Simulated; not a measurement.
Values are calculated unless marked as measured or tabulated.
Isoelectronic series with 63 electrons, all held in the configuration [Kr] 4d10 4f14 5s2 5p1, which need not be the ground one along the series. Level of theory: scalar-relativistic Kohn-Sham, r2SCAN, spin-unpolarised, spherical densities, finite nucleus; meta-GGA in the generalised Kohn-Sham scheme; Fermi nuclear charge, rms radius of each element as measured or else 0.836 A^(1/3) + 0.57 fm (a radial shooting solver on a logarithmic mesh with Libxc functionals). Total energies (hartree) and mean radii <r> (bohr):

ion,E (hartree),5p,5s
Ra25+,-24709.9953,0.7291,0.6739
Th27+,-26129.3645,0.6965,0.6438
U29+,-27599.8047,0.6667,0.6160
Pu31+,-29122.9902,0.6394,0.5903
Cm33+,-30701.1557,0.6142,0.5663
Cf35+,-32334.7870,0.5909,0.5440
Fm37+,-34026.2618,0.5692,0.5231
No39+,-35778.0865,0.5490,0.5034
Rf41+,-37591.8321,0.5302,0.4849
Sg43+,-39471.0733,0.5126,0.4674
Hs45+,-41418.4598,0.4960,0.4508
Ds47+,-43434.8982,0.4804,0.4351
Cn49+,-45527.0577,0.4657,0.4201
Fl51+,-47696.9954,0.4518,0.4058
Lv53+,-49949.8025,0.4387,0.3921
Og55+,-52290.1801,0.4262,0.3790

Time and hardware: 16 timed runs behind this took 0.13 to 0.14 s of wall time each (median 0.13 s), on one thread (processor not recorded).
